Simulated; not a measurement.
All-electron atom: Yb+ in [Xe] 4f14 6s1 (the NIST ground configuration).

Calculated with a radial shooting solver on a logarithmic mesh with Libxc functionals: Dirac Kohn-Sham, AM05, spin-unpolarised, spherical densities, finite nucleus; Fermi nuclear charge, rms radius 5.3108 fm.

Energy parts (eV):
total: -382747.82
kinetic: 424992.36
electron-nucleus: -950136.77
Hartree: 150181.17
exchange-correlation: -7784.57

Orbitals (lengths in bohr, moments of r in powers of bohr):
orbital  occ.  eigenvalue (eV)   <1/r>
1s1/2       2        -61106.57   80.56
2s1/2       2        -10354.13   19.45
2p1/2       2        -9879.799   19.43
2p3/2       4        -8834.179   16.68
3s1/2       2        -2338.392   7.127
3p1/2       2        -2128.524   7.047
3p3/2       4        -1906.631   6.341
3d3/2       4        -1548.230   6.232
3d5/2       6        -1499.702   6.062
4s1/2       2        -464.8217   2.986
4p1/2       2        -379.8870   2.877
4p3/2       4        -329.4962   2.629
4d3/2       4        -189.5615   2.407
4d5/2       6        -180.3864   2.346
4f5/2       6         -10.5610   1.751
4f7/2       8          -9.2408   1.716
5s1/2       2         -61.6704   1.106
5p1/2       2         -38.6743  0.9678
5p3/2       4         -32.5251  0.8795
6s1/2       1          -9.2202  0.3550

The highest occupied level is 6s1/2 at -9.220 eV. The density falls to 0.001 e/bohr^3 at r = 4.33 bohr. For comparison, the ionisation energy in NIST's Atomic Spectra Database is 12.179 eV (measured). In exact Kohn-Sham theory the highest level is minus the ionisation energy, but local and semilocal functionals leave it too shallow, through self-interaction and a potential that decays too fast; potentials with the right tail come closer.

Beside tabulated values, note that spin-unpolarised runs miss the spin-polarisation part of the exchange energy of open shells.

The run behind this took 0.25 s of wall time on one thread (processor not recorded).
